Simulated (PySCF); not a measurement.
Job file and geometry (Å, from PBE0-D3(BJ)/def2-SVP) of an NMR shielding run on In(SbMe3)H3, C3H12InSb, PySCF 2.14.0, density-fitted response routines, GIAO KT2/pcSseg-1 In:def2-TZVP Sb:def2-TZVP NMR shielding, core potentials past Kr, else non-relativistic, gas phase; density fitting, a coarse starting grid and PySCF grid level 2 are the driver's defaults:

```
$ OMP_NUM_THREADS=1 python probes_run.py task.json out

{"job": {"kind": "nmr", "xc": "KT2", "basis": {"default": "pcSseg-1", "In": "def2-TZVP", "Sb": "def2-TZVP"}, "pop": false}, "charge": 0, "multiplicity": 1}
In     0.025198     0.021964    -3.073204
Sb    -0.009172    -0.003578    -0.087628
C      1.129040     1.486614     0.963346
C     -1.874458     0.235302     0.954518
C      0.712257    -1.743384     0.948112
H      1.021179     1.347592     2.048239
H      0.768726     2.485257     0.680360
H      2.187559     1.399261     0.682031
H     -2.322480     1.200403     0.680315
H     -2.561376    -0.570396     0.660611
H     -1.705431     0.199968     2.039937
H      0.120785    -2.618178     0.644713
H      1.762923    -1.916427     0.678343
H      0.627907    -1.597650     2.034148
H      1.759340    -0.027848    -3.230683
H     -0.790122     1.548731    -3.266067
H     -0.880425    -1.448232    -3.296852
```

Question: What does the program print?

Answer: 
```
coarse grid: 61320 points
cycle   1  E = -552.5357825257  dE = -6.731e+01  |g| = 4.204e+00  |ddm| = 4.660e+01
cycle   2  E = -459.1086169133  dE =  9.343e+01  |g| = 1.748e+01  |ddm| = 4.582e+01
cycle   3  E = -555.6261718116  dE = -9.652e+01  |g| = 1.833e+00  |ddm| = 4.407e+01
cycle   4  E = -555.9969540614  dE = -3.708e-01  |g| = 1.237e+00  |ddm| = 3.889e+00
cycle   5  E = -556.5101431785  dE = -5.132e-01  |g| = 2.089e-01  |ddm| = 2.189e+00
cycle   6  E = -556.5172312323  dE = -7.088e-03  |g| = 1.480e-01  |ddm| = 3.836e-01
cycle   7  E = -556.5225440236  dE = -5.313e-03  |g| = 3.281e-02  |ddm| = 1.427e-01
cycle   8  E = -556.5229057988  dE = -3.618e-04  |g| = 5.829e-03  |ddm| = 6.557e-02
cycle   9  E = -556.5229151119  dE = -9.313e-06  |g| = 2.254e-03  |ddm| = 1.117e-02
final grid: 126176 points
cycle  10  E = -556.5228692080  dE =  1.160e-06  |g| = 3.100e-03  |ddm| = 6.711e-03
cycle  11  E = -556.5228639691  dE =  5.239e-06  |g| = 5.345e-03  |ddm| = 8.451e-03
cycle  12  E = -556.5228716073  dE = -7.638e-06  |g| = 7.622e-04  |ddm| = 5.386e-03
cycle  13  E = -556.5228717498  dE = -1.425e-07  |g| = 1.004e-04  |ddm| = 8.213e-04
cycle  14  E = -556.5228717519  dE = -2.107e-09  |g| = 1.376e-05  |ddm| = 1.050e-04
cycle  15  E = -556.5228717520  dE = -5.855e-11  |g| = 3.316e-06  |ddm| = 2.462e-05
converged SCF energy = -556.5228717520

GIAO shielding tensors (ppm)
atom      isotropic    diamagn.    paramagn.     s11        s22        s33       span
  0 In         nan         nan         nan        nan        nan        nan        nan
  1 Sb         nan         nan         nan        nan        nan        nan        nan
  2 C      176.226     253.748     -77.522    168.615    169.290    190.773     22.158
  3 C      176.092     253.710     -77.618    168.341    169.166    190.769     22.428
  4 C      176.218     253.731     -77.513    168.753    169.039    190.863     22.111
  5 H       30.440      31.116      -0.675     24.851     27.664     38.806     13.955
  6 H       30.268      30.700      -0.432     24.785     27.360     38.659     13.874
  7 H       30.275      30.719      -0.443     24.775     27.377     38.674     13.899
  8 H       30.271      30.681      -0.410     24.778     27.355     38.680     13.902
  9 H       30.253      30.653      -0.400     24.754     27.342     38.665     13.911
 10 H       30.442      31.113      -0.671     24.864     27.672     38.790     13.926
 11 H       30.264      30.670      -0.406     24.752     27.365     38.675     13.923
 12 H       30.277      30.715      -0.438     24.790     27.366     38.675     13.884
 13 H       30.445      31.112      -0.666     24.857     27.668     38.811     13.954
 14 H       26.397      28.280      -1.884     17.842     22.157     39.191     21.349
 15 H       26.398      28.264      -1.866     17.860     22.091     39.242     21.382
 16 H       26.399      28.259      -1.860     17.860     22.075     39.264     21.404
```

Question: Turn these shieldings into chemical shifts. References, each an isolated molecule treated in the same way: ¹³C (σref 183.22) and ¹H (σref 31.18) vs TMS.

Answer: Averaging equivalent atoms: C 2/3/4: 7.0; H 14/15/16: 4.78; H 5/6/7/8/9/10/11/12/13: 0.85 ppm. No reference was computed at this level for In, Sb. 

In, Sb is described by an effective core potential, so it has no shielding of its own here; spin–orbit effects on the atoms bonded to it, which can be large, are absent, and the values of these neighbours are rough.

Size and cost of the density-fitted run: 211 basis functions, 42 s wall time on 1 thread of an Arm Neoverse V2, shared host; peak memory 1 GiB.
